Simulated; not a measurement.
`N=C[CH2][SnH3]` + H₂S → `N=CCS` + `[SnH4]`  (substitution at a C–Sn bond)

Calculated with an electronic-structure code (gas phase, PBE0-D4/def2-TZVP geometries, no zero-point term in ΔE). CBS: MP2 limit from def2 TZ/QZ plus the TZ coupled-cluster correction, frozen cores. This one scheme is used for every species. def2 core potentials past Kr. For Sn outer-core shells are correlated without core-valence functions, which leaves a few kJ/mol of doubt a bond. Each species was taken in one conformer, which may not be the lowest.

```tsv
species	CCSD/def2-TZVPP energy (Eh)
`N=C[CH2][SnH3]`	-348.52546
H₂S	-398.92311
`N=CCS`	-531.41989
`[SnH4]`	-216.01263
```

Question: Work out ΔE.

Answer: ΔE = (-531.41989) + (-216.01263) − (-348.52546) − (-398.92311) = 0.01605 Eh = +0.44 eV. CCSD(T)/CBS gives +0.49 eV.

Largest T1 diagnostic among the species: 0.013.

In def2-TZVPP, CCSD(T) changes the Hartree–Fock value by +0.12 eV (the triples alone add +0.01 eV) and MP2 changes it by +0.17 eV.

Wall times of runs on species here (3 to 11 atoms): PBE0-D4/def2-TZVPP single point (4 runs), 0.25 to 3.1 s each; CCSD(T)/def2-TZVPP single point (4 runs), 0.3 s to 2.7 min each. They ran on 2 to 4 threads of AMD EPYC 7R13 or Arm Neoverse V1 (where recorded). Some hosts were shared, and the program was a development build.
